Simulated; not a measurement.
Reactions of `Cl[SiH](Cl)[GeH3]`.

Computed with an electronic-structure code on PBE0-D4/def2-TZVP structures; ΔE is electronic, products minus reactants. CBS: MP2 limit from def2 TZ/QZ plus the TZ coupled-cluster correction, frozen cores. This one scheme is used for every species. Functionals use def2-TZVPP. def2 core potentials past Kr. For Ge, I, Ta outer-core shells are correlated without core-valence functions, which leaves a few kJ/mol of doubt a bond. Scalar relativity is left out up to krypton. Each species was taken in one conformer, which may not be the lowest.

```json
{"reaction": "`Cl[SiH](Cl)[GeH3]` + `F/C=C/C(F)F` → `F[Si](Cl)(Cl)[GeH3]` + `C=CC(F)F`", "CCSD(T)/CBS(def2) (eV)": "?"}
{"reaction": "`Cl[SiH](Cl)[GeH3]` + `CB1CS1` → `C[SiH](Cl)[GeH3]` + `ClB1CS1`", "CCSD(T)/CBS(def2) (eV)": "0.28"}
{"reaction": "`Cl[SiH](Cl)[GeH3]` + `CBF` → `C[B](F)[GeH3]` + `Cl[SiH2]Cl`", "CCSD(T)/CBS(def2) (eV)": "0.29"}
{"reaction": "`Cl[SiH](Cl)[GeH3]` + `C#CN[SiH3]` → `[SiH3][NH][GeH3]` + `C#C[SiH](Cl)Cl`", "CCSD(T)/CBS(def2) (eV)": "-0.89"}
{"reaction": "`Cl[SiH](Cl)[GeH3]` + `CNC` → `C[N](C)[GeH3]` + `Cl[SiH2]Cl`", "CCSD(T)/CBS(def2) (eV)": "0.16"}
{"reaction": "`Cl[SiH](Cl)[GeH3]` + `[CH3][Ta]([OH])([F])=[S]` → `O[SiH](Cl)[GeH3]` + `[CH3][Ta]([F])(=[S])[Cl]`", "CCSD(T)/CBS(def2) (eV)": "?"}
{"reaction": "`Cl[SiH](Cl)[GeH3]` + `C[SiH2]O[SiH2]F` → `F[SiH2][SiH](Cl)Cl` + `C[SiH2][O][GeH3]`", "CCSD(T)/CBS(def2) (eV)": "?"}
{"reaction": "`Cl[SiH](Cl)[GeH3]` + `[F][Ge]([F])([F])[I]` → `Cl[SiH](Cl)I` + `[F][Ge]([F])([F])[GeH3]`", "CCSD(T)/CBS(def2) (eV)": "-0.41"}
{"reaction": "`Cl[SiH](Cl)[GeH3]` + HCl → `Cl[SiH](Cl)Cl` + GeH₄", "CCSD(T)/CBS(def2) (eV)": "-0.84"}
```

Question: Fill in the missing values. (Best estimate.)

Answer: the program gave: `Cl[SiH](Cl)[GeH3]` + `F/C=C/C(F)F` → `F[Si](Cl)(Cl)[GeH3]` + `C=CC(F)F`: -2.32 eV; `Cl[SiH](Cl)[GeH3]` + `[CH3][Ta]([OH])([F])=[S]` → `O[SiH](Cl)[GeH3]` + `[CH3][Ta]([F])(=[S])[Cl]`: -0.14 eV; `Cl[SiH](Cl)[GeH3]` + `C[SiH2]O[SiH2]F` → `F[SiH2][SiH](Cl)Cl` + `C[SiH2][O][GeH3]`: +1.30 eV.

Largest T1 diagnostic: 0.020, for `[CH3][Ta]([OH])([F])=[S]`.

Wall-clock times of runs on species here (2 to 13 atoms): PBE0-D4/def2-TZVPP single point (27 runs), 0.2 to 8 s each on 2 to 4 threads; PBE0-D4/def2-TZVP relaxation (27 runs), 0.65 s to 4 min each on 2 to 4 threads; CCSD(T)/def2-TZVPP single point (27 runs), 0.25 s to 6.1 min each on 2 to 4 threads, plus one NVIDIA H100 GPU for one of the runs; PBE0-D4/def2-TZVP vibrational analysis (26 runs), 1.5 s to 16 min each on 2 to 4 threads. They ran on various AMD EPYC, Arm Neoverse and Intel Xeon processors (where recorded). Some hosts and some GPUs were shared, and the program was a development build.
